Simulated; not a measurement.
Ni IV, configuration [Ne] 3s1.75 3p6 3d7 4f0.25 (fractional occupations, a model configuration).

Calculated with a radial shooting solver on a logarithmic mesh with Libxc functionals: scalar-relativistic Kohn-Sham, PBE, spin-polarised, spherical densities, finite nucleus; open shells are filled with parallel spins first; Fermi nuclear charge, rms radius 3.7757 fm.

Energy parts (eV):
part                      energy
total                 -41279.027
kinetic                41854.621
electron-nucleus      -98001.501
Hartree                16557.207
exchange-correlation   -1689.355

Orbitals (lengths in bohr, moments of r in powers of bohr; r(max) is where P^2 peaks):
orbital  occ.  eigenvalue (eV)   r(max)     <r^2>
1s up       1        -8257.710  0.03540  0.003935
1s down     1        -8257.554  0.03540  0.003935
2s up       1        -1027.671   0.2046   0.07087
2s down     1        -1025.668   0.2045   0.07069
2p up       3        -890.3523   0.1649   0.05697
2p down     3        -888.8078   0.1647   0.05678
3s up       1        -156.5141   0.6373    0.6181
3s down  0.75        -152.3100   0.6382    0.6231
3p up       3        -116.5283   0.6434    0.6857
3p down     3        -112.4263   0.6449    0.6948
3d up       5         -52.5342   0.6139    0.9541
3d down     2         -48.6775   0.6197     1.008
4f up    0.25         -10.1859    4.382     26.61

The highest occupied level is 4f up at -10.186 eV. Summed over all electrons, <r^2> = 19.16 bohr^2, which gives a Langevin (diamagnetic) susceptibility term of -15.2 x 10^-6 cm^3/mol. The spin density at the nucleus is 30.97 e/bohr^3 (1s 0.18, 2s -2.11, 3s 32.90). The electron density at the nucleus is 1.975e+04 e/bohr^3 (large components only).

Run time: the calculation behind this took 0.22 s of wall time on one thread (processor not recorded).
